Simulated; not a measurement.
Species: neutral rutherfordium. Configuration: [Rn] 5f14 6d2 7d2 (not the ground configuration).

All-electron calculation, scalar-relativistic Kohn-Sham, r2SCAN, spin-polarised, spherical densities, finite nucleus; open shells are filled with parallel spins first (spin-orbit coupling, left out, can overturn this in heavy ions); meta-GGA in the generalised Kohn-Sham scheme; Fermi nuclear charge, rms radius 5.95 fm (estimated from 0.836 A^(1/3) + 0.57 fm). Program: a radial shooting solver on a logarithmic mesh with Libxc functionals.

Energy parts (hartree):
total: -38465.0509
kinetic: 48112.8763
electron-nucleus: -99990.9481
Hartree: 14005.4176
exchange-correlation: -592.3967

Orbitals (lengths in bohr, moments of r in powers of bohr; r(max) is where P^2 peaks):
orbital  occ.  eigenvalue (hartree)      <r>    r(max)   <1/r>
1s down     1             -5799.645  0.01124  0.006350   156.3
1s up       1             -5799.644  0.01124  0.006350   156.3
2s up       1             -1141.427  0.04711   0.03946   36.95
2s down     1             -1141.425  0.04711   0.03946   36.95
2p up       3             -899.3233  0.04576   0.03520   28.36
2p down     3             -899.3216  0.04576   0.03520   28.36
3s down     1             -299.9727   0.1221    0.1129   13.41
3s up       1             -299.9723   0.1221    0.1129   13.41
3p down     3             -234.3833   0.1294    0.1190   11.05
3p up       3             -234.3830   0.1294    0.1190   11.05
3d up       5             -187.9539   0.1187   0.09809   10.07
3d down     5             -187.9532   0.1187   0.09809   10.07
4s up       1             -82.29405   0.2614    0.2502   5.874
4s down     1             -82.29319   0.2614    0.2502   5.873
4p up       3             -60.94166   0.2872    0.2737   4.971
4p down     3             -60.94109   0.2872    0.2737   4.971
4d up       5             -43.15808   0.2967    0.2762   4.470
4d down     5             -43.15719   0.2967    0.2762   4.470
4f up       7             -25.67395   0.2851    0.2353   4.122
4f down     7             -25.67318   0.2851    0.2353   4.122
5s up       1             -19.73870   0.5271    0.5064   2.726
5s down     1             -19.73580   0.5272    0.5064   2.726
5p up       3             -12.85618   0.6007    0.5701   2.294
5p down     3             -12.85442   0.6008    0.5701   2.294
5d up       5              -6.63074   0.6885    0.6317   1.940
5d down     5              -6.62997   0.6885    0.6318   1.939
6s up       1              -3.17827    1.149     1.050   1.165
6s down     1              -3.16403    1.143     1.049   1.172
6p up       3              -1.56296    1.460     1.286  0.8856
6p down     3              -1.52236    1.443     1.278  0.8974
5f up       7              -0.94006   0.9427    0.7400   1.406
5f down     7              -0.93104   0.9337    0.7396   1.415
6d up       2              -0.33537    2.351     1.854  0.5415
6d down     0              -0.25790    2.335     1.813  0.5495
7d up       2              -0.04527    8.154     7.173  0.1511

The highest occupied level is 7d up at -1.232 eV. The configuration is held as typed, so some empty levels lie below it. The electron density at the nucleus is 1.95e+07 e/bohr^3 (large components only). The density falls to 0.001 e/bohr^3 at r = 4.10 bohr. Summed over all electrons, <r^2> = 205.9 bohr^2, which gives a Langevin (diamagnetic) susceptibility term of -163 x 10^-6 cm^3/mol. The spin density at the nucleus is -64.45 e/bohr^3 (1s 0.15, 2s -3.49, 3s 1.98, 4s 2.75, 5s 1.53, 6s -67.37).

The calculation behind this took 0.37 s of wall time on one thread of Arm Neoverse V2. The host was shared with other jobs, which can slow a run.
